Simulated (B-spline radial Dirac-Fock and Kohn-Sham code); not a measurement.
**The Sr-like isoelectronic sequence (38 electrons), Z = 80 to 87**

Calculated with a radial atomic solver, using Dirac-Fock energy differences between relaxed states, corrected for Breit and QED terms. Binding energies in eV, tabulated ground configurations ([Kr] 4d2 throughout). The model has no electron correlation.

| ion | 1s | 3p1/2 | 3d3/2 | outermost level | NIST ionisation energy |
| --- | --- | --- | --- | --- | --- |
| Hg⁴²⁺ | 85112.7 | 5237.4 | 4341.3 | 2033.4 (4d) | 2052 ± 4 |
| Tl⁴³⁺ | 87614.1 | 5443.0 | 4510.1 | 2119.9 (4d) | 2140 ± 4 |
| Pb⁴⁴⁺ | 90164.2 | 5653.6 | 4682.3 | 2208.2 (4d) | 2230 ± 4 |
| Bi⁴⁵⁺ | 92764.2 | 5869.0 | 4857.7 | 2298.3 (4d) | 2321 ± 4 |
| Po⁴⁶⁺ | 95414.4 | 6089.5 | 5036.4 | 2390.1 (4d) | 2414 ± 4 |
| At⁴⁷⁺ | ? | ? | ? | ? | ? |
| Rn⁴⁸⁺ | 100869.4 | 6545.9 | 5403.7 | 2579.1 (4d) | 2606 ± 4 |
| Fr⁴⁹⁺ | 103678.6 | 6782.0 | 5592.3 | 2676.3 (4d) | 2706 ± 4 |

Task: Fill in the row of At⁴⁷⁺.

Result: 1s 98117.8, 3p1/2 6315.1, 3d3/2 5218.4, outermost 2483.7 (4d), NIST 2510 ± 4 eV.

NIST's values are for the lowest levels; a dash marks a value that is missing or belongs to another shell. Their kind here: theoretical. Where a p, d or f shell is open in either ion the computed value averages over both j values and all terms, while the table refers to the lowest levels; that difference holds spin-orbit splitting (largest in heavy or highly charged ions), term energies where several electrons share open shells, and correlation, and it can reach 10 % or more.
